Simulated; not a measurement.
The numbers below are computed, except where a source is named.
All-electron atom: neutral darmstadtium in [Hg] 5f14 6p5 6d9 7s1 6f1 (a chosen configuration; the ground configuration is not known). Code: a radial shooting solver on a logarithmic mesh with Libxc functionals. Model: Dirac Kohn-Sham, BP86, spin-unpolarised, spherical densities, point nucleus; open shells fill j = l - 1/2 first.

Unscreened Slater integrals over Kohn-Sham orbitals (cm^-1). Large and small components are both included.

F0(6f5/2,6f5/2): 11771
F2(6f5/2,6f5/2): 7267.8
F4(6f5/2,6f5/2): 5091.3
F0(6f5/2,6d5/2): 13945
F2(6f5/2,6d5/2): 302.63
F4(6f5/2,6d5/2): 20.953
G1(6f5/2,6d5/2): 7.1715
G3(6f5/2,6d5/2): 4.0662
G5(6f5/2,6d5/2): 2.7746
F0(6f5/2,7s1/2): 13944
G3(6f5/2,7s1/2): 9.5052
F0(6f5/2,6d3/2): 13945
F2(6f5/2,6d3/2): 260.51
G1(6f5/2,6d3/2): 5.0760
G3(6f5/2,6d3/2): 2.9063
F0(6d5/2,6d5/2): 106450
F2(6d5/2,6d5/2): 56037
F4(6d5/2,6d5/2): 37268
F0(6d5/2,7s1/2): 89839
G2(6d5/2,7s1/2): 34273
F0(6d5/2,6d3/2): 110240
F2(6d5/2,6d3/2): 57923
G2(6d5/2,6d3/2): 57614
G4(6d5/2,6d3/2): 38404
F0(7s1/2,7s1/2): 80938
F0(7s1/2,6d3/2): 91761
G2(7s1/2,6d3/2): 30695
F0(6d3/2,6d3/2): 114520
F2(6d3/2,6d3/2): 60534

Cost: the calculation behind this took 0.74 s (wall time) on one thread (processor not recorded).
